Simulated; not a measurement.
Reaction (substitution at a C–Cl bond): `CC(C)Cl` + `[OH][Ga]([Br])[O][SiH3]` → `CC(C)[O][Ga]([Br])[O][SiH3]` + HCl

Calculated with an electronic-structure code (gas phase, PBE0-D4/def2-TZVP geometries, no zero-point term in ΔE). CCSD(T)/CBS adds triple-zeta CCSD(T) − MP2 to the extrapolated MP2 energy (def2 sets, frozen cores). This one scheme is used for every species. DFT in def2-TZVPP. HSE06 is defined as in plane-wave codes. For Br, Ga outer-core shells are correlated without core-valence functions, which leaves a few kJ/mol of doubt a bond. Scalar relativity is left out up to krypton. One conformer a species, not always the lowest.

`CC(C)Cl`:

Cartesian coordinates in Å:
```
C 0.557 -1.022 0.560
C 0.135 0.414 0.357
C -0.551 0.654 -0.967
Cl -0.970 0.904 1.696
H 1.040 -1.160 1.527
H -0.307 -1.688 0.506
H 1.263 -1.310 -0.224
H 0.994 1.079 0.463
H 0.131 0.402 -1.784
H -1.442 0.029 -1.057
H -0.850 1.697 -1.076
```

`[OH][Ga]([Br])[O][SiH3]`:

```xyz
9

O    -2.095    0.665    1.989
Ga   -1.369    0.107    0.479
Br   -2.679   -0.640   -1.199
O     0.389    0.146    0.319
Si    1.527   -0.225   -0.800
H    -1.435    0.958    2.624
H     2.745   -0.695   -0.091
H     1.051   -1.295   -1.717
H     1.865    0.979   -1.605
```

`CC(C)[O][Ga]([Br])[O][SiH3]`:

```xyz
18

C     2.885    0.200   -0.304
C     1.473   -0.056   -0.785
C     1.322   -1.417   -1.433
O     0.616    0.043    0.348
Ga   -1.092    0.442    0.222
Br   -2.044    1.047   -1.754
O    -2.059    0.400    1.689
Si   -3.611    0.712    2.111
H     3.170   -0.553    0.435
H     3.590    0.156   -1.136
H     2.958    1.184    0.163
H     1.206    0.715   -1.523
H     1.999   -1.521   -2.284
H     1.550   -2.204   -0.709
H     0.302   -1.566   -1.798
H    -3.713    0.609    3.588
H    -4.015    2.080    1.685
H    -4.537   -0.270    1.485
```

HCl:

```xyz
2

Cl    0.463    0.310   -0.315
H    -0.463   -0.310    0.315
```

| level | ΔE (kJ/mol) | difference from CCSD(T)/CBS |
| --- | --- | --- |
| ωB97X-V | 20.6 | -1.1 |
| B2PLYP | 24.5 | 2.8 |
| BLYP | 27.6 | 5.9 |
| r2SCAN | 23.7 | 2.0 |
| HSE06 | 28.0 | 6.3 |
| CAM-B3LYP | 22.7 | 1.0 |
| MP2/def2-SVP | 8.3 | -13.4 |
| CCSD/def2-SVP | 4.3 | -17.4 |
| CCSD(T)/def2-SVP | 2.9 | -18.8 |
| CCSD(T)/def2-TZVPP | 16.8 | -4.9 |
| CCSD(T)/CBS | 21.7 | 0 |

Largest T1 diagnostic among the species: 0.012.

The D4 term adds −8.8 kJ/mol with B3LYP and −5.7 kJ/mol with PBE0; it sums over pairs of atoms, weighted by their polarisabilities, and B3LYP, whose exchange is more repulsive, gets the larger term. Leaving LDA and LC-ωPBE aside and taking each functional with its dispersion term where it has one, the values, not all of them listed here, spread over 8.5 kJ/mol, from CAM-B3LYP-D4 to PBE-QIDH. LDA lies −10.0 kJ/mol from PBE without D4.

B3LYP here is the variant with VWN-RPA as its local correlation; programs differ in this.

CCSD(T)/CBS has its own doubt, a few kJ/mol and more with outer-core shells, so smaller differences from it don't rank the levels.

Wall times of runs on species here (2 to 18 atoms): CCSD(T)/def2-SVP single point (4 runs), 0.1 to 7 s each on 2 to 4 threads, plus one NVIDIA H100 GPU for 2 of the runs; LC-wPBE/def2-TZVPP single point (3 runs), 3.6 to 5.5 s each on 2 to 4 threads, plus one NVIDIA H100 GPU for one of the runs; CAM-B3LYP-D4/def2-TZVPP single point (4 runs), 0.25 to 8.5 s each on 2 to 4 threads, plus one NVIDIA H100 GPU for one of the runs; wB97X-V/def2-TZVPP single point (4 runs), 0.6 to 16 s each on 2 to 4 threads, plus one NVIDIA H100 GPU for one of the runs; CCSD(T)/def2-TZVPP single point (4 runs), 0.25 s to 6.8 min each on 2 to 4 threads, plus one NVIDIA H100 GPU for 2 of the runs; PBE0-D4/def2-TZVP vibrational analysis (3 runs), 1.5 s to 3.4 min each on 2 threads, plus one NVIDIA H100 GPU for one of the runs. They ran on AMD EPYC 7R13 or Arm Neoverse V1 (where recorded). Some hosts and some GPUs were shared, so the times are rough. The program was a development build.
